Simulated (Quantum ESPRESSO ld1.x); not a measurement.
Question: Ra II, 87 electrons, occupied as [Rn] 7s1. All-electron calculation, Dirac Kohn-Sham, revPBE, spin-unpolarised, spherical densities, point nucleus. Program: ld1.x of Quantum ESPRESSO 7.5. Some entries of the table are withheld. Estimate them.

orbital,occ.,eigenvalue (hartree),r(max) (bohr),<1/r> (bohr^-1)
1s1/2,2,-3823.08,0.008768,113.8
2s1/2,2,-702.005,0.05185,28.49
2p1/2,2,(1),0.03743,28.39
2p3/2,4,(2),0.04586,21.65
3s1/2,2,-174.249,0.1461,10.40
3p1/2,2,-162.371,0.1356,(3)
3p3/2,4,-136.633,0.1525,(4)
3d3/2,4,(5),0.1177,8.426
3d5/2,6,(6),0.1223,8.052
4s1/2,2,-42.8984,0.3264,4.445
4p1/2,2,-37.6307,0.3229,4.331
4p3/2,4,-31.0792,0.3561,3.719
4d3/2,4,-22.6245,0.3450,3.533
4d5/2,6,-21.4082,0.3548,3.402
4f5/2,6,-10.3428,0.3060,3.112
4f7/2,8,-10.0404,0.3103,3.062
5s1/2,2,-9.07643,0.6898,1.928
5p1/2,2,-7.12148,0.7144,1.812
5p3/2,4,-5.68605,0.7869,1.589
5d3/2,4,-2.85759,0.8678,1.352
5d5/2,6,-2.65383,0.8930,1.304
6s1/2,2,-1.48347,(7),0.7847
6p1/2,2,-0.96728,1.690,0.6814
6p3/2,4,-0.75897,1.895,0.5935
7s1/2,1,-0.27875,3.842,(8)
6d3/2,0,-0.22869,2.747,0.3642
6d5/2,0,-0.21632,2.869,0.3479
7p1/2,0,-0.18599,4.720,0.2316
7p3/2,0,-0.16356,5.278,0.2080

Answer: 
(1) 2p1/2 eigenvalue (hartree): -675.739
(2) 2p3/2 eigenvalue (hartree): -562.679
(3) 3p1/2 <1/r> (bohr^-1): 10.30
(4) 3p3/2 <1/r> (bohr^-1): 8.523
(5) 3d3/2 eigenvalue (hartree): -117.603
(6) 3d5/2 eigenvalue (hartree): -112.269
(7) 6s1/2 r(max) (bohr): 1.521
(8) 7s1/2 <1/r> (bohr^-1): 0.2904

The calculation behind this needed 0.82 s of wall time on one thread (processor not recorded).
